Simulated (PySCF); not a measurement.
# Two-component Hartree-Fock for Db⁷⁰⁺ (dubnium, charge +70)

Start: [Ar] 3d10 4s2 4p5; 4p1/2 filled at m_j = +1/2; 4p3/2 filled at m_j = -3/2, -1/2, +1/2, +3/2. Calculated with PySCF 2.14 in an even-tempered Gaussian basis (15 s from 14 bohr⁻², ratio 2.8; 14 p from 19 bohr⁻², ratio 2.8; 9 d from 33 bohr⁻², ratio 2.8; 4 f from 79 bohr⁻², ratio 3): generalised Hartree-Fock with the X2C-1e Hamiltonian and a Gaussian nucleus; one run each with spin-orbit coupling (SO) screened by Boettger's factors, then bare. This is a chosen level, not necessarily the ground level.

```csv
spinor shell,electrons,"ε, screened SO (eV)","ε, bare SO (eV)",weight of nominal j (bare SO),"rms radius, bare SO (bohr)"
1s1/2,2,-166384.6,-166375.1,1.000,0.0123
2s1/2,2,-36706.1,-36703.1,1.000,0.0499
2p1/2,2,-35707.3,-35875.4,1.000,0.0410
3s1/2,2,-12936.6,-12935.8,1.000,0.127
3p1/2,2,-12491.1,-12531.4,1.000,0.119
3p3/2,4,-10604.5,-10596.2,1.000,0.140
3d3/2,4,-9963.3,-9987.3,1.000,0.120
3d5/2,6,-9610.7,-9596.5,1.000,0.125
4s1/2,2,-6169.3,-6169.0,1.000,0.265
4p1/2,1,-5991.7,-6005.2,1.000,0.255
4p3/2,4,-5347.8,-5344.9,1.000,0.281
```

**Question.** Where does 2p3/2 lie, and what is the 2p spin-orbit splitting (bare SO)?

**Answer.** At -28105.6 eV, 7769.8 eV above 2p1/2.

| quantity | screened SO | bare SO |
| --- | --- | --- |
| E (hartree) | -35173.22376 | -35183.88249 |
| M_J | 1/2 | 1/2 |
| ⟨J²⟩ | 0.750 | 0.750 |
| ⟨L²⟩ | 2.330 | 2.348 |
| ⟨S²⟩ | 1.079 | 1.097 |

Each row is a mean over spinors that exchange with the open shell spreads, by up to 13.131 eV (3p1/2).

Breit and QED terms are absent; they matter most for the inner s and p1/2 levels.

Densities and radii are taken from the X2C orbitals without a picture-change correction, which distorts them close to the nucleus.
